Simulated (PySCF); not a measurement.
OZr (SMILES [O]=[Zr]), singlet, geometry from GFN2-xTB (such geometries of metal compounds can be far from the true shape) (core potentials on Zr), atoms displaced at random by about 0.03 Å a coordinate.

PySCF was given this input:
```python
from pyscf import gto, scf

mol = gto.M(
    atom='''
Zr    0.02588839   -0.01718042   -0.29134400
O     0.00391914    0.04371030    1.48650163
''',
    basis='def2-svp',
    ecp={'Zr': 'def2-svp'},
    verbose=3,
)

mf = scf.RHF(mol)
mf.kernel()
g = mf.nuc_grad_method()
grad = g.kernel()
```

**Question.** Estimate the HOMO energy that HF/def2-SVP, gradient (PySCF) returns for this input.

**Answer.** -6.88 eV

**Question.** Predict the dipole moment from HF/def2-SVP, gradient.

**Answer.** 3.80 D

**Question.** Predict the nuclear repulsion energy from HF/def2-SVP, gradient.

**Answer.** 28.5556 Eh

**Question.** Give the number of basis functions at the level HF/def2-SVP, gradient.

**Answer.** 45
